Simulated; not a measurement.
Ionisation ladder of astatine, from At to At21+. Each ion is in the ground configuration listed by NIST, and IE = E(next ion) - E(this ion). Method: Dirac Kohn-Sham, BLYP, spin-unpolarised, spherical densities, finite nucleus; open shells fill j = l - 1/2 first; Fermi nuclear charge, rms radius 5.5391 fm; computed with a radial shooting solver on a logarithmic mesh with Libxc functionals.

At: configuration [Hg] 6p5; IE, Delta-SCF (eV) 9.313; <r> HOMO (bohr) 2.79; IE, NIST (eV) 9.318; kind exp.; error (eV) -0.004
At+: configuration [Hg] 6p4; IE, Delta-SCF (eV) 17.297; <r> HOMO (bohr) 2.59; IE, NIST (eV) 17.88; kind semi-emp.; error (eV) -0.583
At2+: configuration [Hg] 6p3; IE, Delta-SCF (eV) 26.015; <r> HOMO (bohr) 2.46; IE, NIST (eV) 26.58; kind semi-emp.; error (eV) -0.565
At3+: configuration [Hg] 6p2; IE, Delta-SCF (eV) 39.889; <r> HOMO (bohr) 2.12; IE, NIST (eV) 39.650; kind semi-emp.; error (eV) +0.239
At4+: configuration [Hg] 6p1; IE, Delta-SCF (eV) 50.622; <r> HOMO (bohr) 2.05; IE, NIST (eV) 50.390; kind semi-emp.; error (eV) +0.232
At5+: configuration [Hg]; IE, Delta-SCF (eV) 75.148; <r> HOMO (bohr) 1.78; IE, NIST (eV) 72; kind theory; error (eV) +3.148
At6+: configuration [Xe] 4f14 5d10 6s1; IE, Delta-SCF (eV) 87.931; <r> HOMO (bohr) 1.74; IE, NIST (eV) 85; kind theory; error (eV) +2.831
At7+: configuration [Xe] 4f14 5d10; IE, Delta-SCF (eV) 130.88; <r> HOMO (bohr) 1.10; IE, NIST (eV) 130; kind theory; error (eV) +0.8
At8+: configuration [Xe] 4f14 5d9; IE, Delta-SCF (eV) 150.73; <r> HOMO (bohr) 1.08; IE, NIST (eV) 149; kind theory; error (eV) +1.7
At9+: configuration [Xe] 4f14 5d8; IE, Delta-SCF (eV) 171.18; <r> HOMO (bohr) 1.06; IE, NIST (eV) 169; kind theory; error (eV) +2.2
At10+: configuration [Xe] 4f14 5d7; IE, Delta-SCF (eV) 192.20; <r> HOMO (bohr) 1.04; IE, NIST (eV) 192; kind theory; error (eV) +0.1
At11+: configuration [Xe] 4f14 5d6; IE, Delta-SCF (eV) 213.76; <r> HOMO (bohr) 1.02; IE, NIST (eV) 212; kind theory; error (eV) +1.8
At12+: configuration [Xe] 4f14 5d5; IE, Delta-SCF (eV) 235.83; <r> HOMO (bohr) 1.00; IE, NIST (eV) 236; kind theory; error (eV) -0.2
At13+: configuration [Xe] 4f14 5d4; IE, Delta-SCF (eV) 263.99; <r> HOMO (bohr) 0.967; IE, NIST (eV) 263; kind theory; error (eV) +1.0
At14+: configuration [Xe] 4f14 5d3; IE, Delta-SCF (eV) 287.46; <r> HOMO (bohr) 0.952; IE, NIST (eV) 287; kind theory; error (eV) +0.5
At15+: configuration [Xe] 4f14 5d2; IE, Delta-SCF (eV) 311.37; <r> HOMO (bohr) 0.939; IE, NIST (eV) 311; kind theory; error (eV) +0.4
At16+: configuration [Xe] 4f14 5d1; IE, Delta-SCF (eV) 335.73; <r> HOMO (bohr) 0.926; IE, NIST (eV) 335; kind theory; error (eV) +0.7
At17+: configuration [Xe] 4f14; IE, Delta-SCF (eV) 439.37; <r> HOMO (bohr) 0.840; IE, NIST (eV) 452; kind theory; error (eV) -12.6
At18+: configuration [Kr] 4d10 4f14 5s2 5p5; IE, Delta-SCF (eV) 466.48; <r> HOMO (bohr) 0.832; IE, NIST (eV) 481; kind theory; error (eV) -14.5
At19+: configuration [Kr] 4d10 4f14 5s2 5p4; IE, Delta-SCF (eV) 493.90; <r> HOMO (bohr) 0.824; IE, NIST (eV) 510; kind theory; error (eV) -16.1
At20+: configuration [Kr] 4d10 4f14 5s2 5p3; IE, Delta-SCF (eV) 521.60; <r> HOMO (bohr) 0.816; IE, NIST (eV) 540; kind theory; error (eV) -18.4
At21+: configuration [Kr] 4d10 4f14 5s2 5p2; IE, Delta-SCF (eV) 590.70; <r> HOMO (bohr) 0.754; IE, NIST (eV) 600; kind theory; error (eV) -9.3

Reference values: NIST Atomic Spectra Database (exp. = measured, semi-emp. = semi-empirical, theory = theoretical value adopted there). Errors are taken from the NIST values before rounding. The ionisation energy per charge of the ion left behind rises most, in proportion, at At7+ ([Xe] 4f14 5d10), from 12.562 to 16.360 eV. Against the entries that are not theoretical the mean signed error is -0.9 % and the largest -3.3 %. Spin polarisation and multiplet splitting are left out, so open shells lie too high by an amount that depends on their filling.

Beside tabulated values, note that spin-unpolarised runs miss the spin-polarisation part of the exchange energy of open shells.

Cost: 23 timed runs behind this took 0.14 to 3.6 s of wall time each (median 0.16 s), on one thread (processor not recorded).
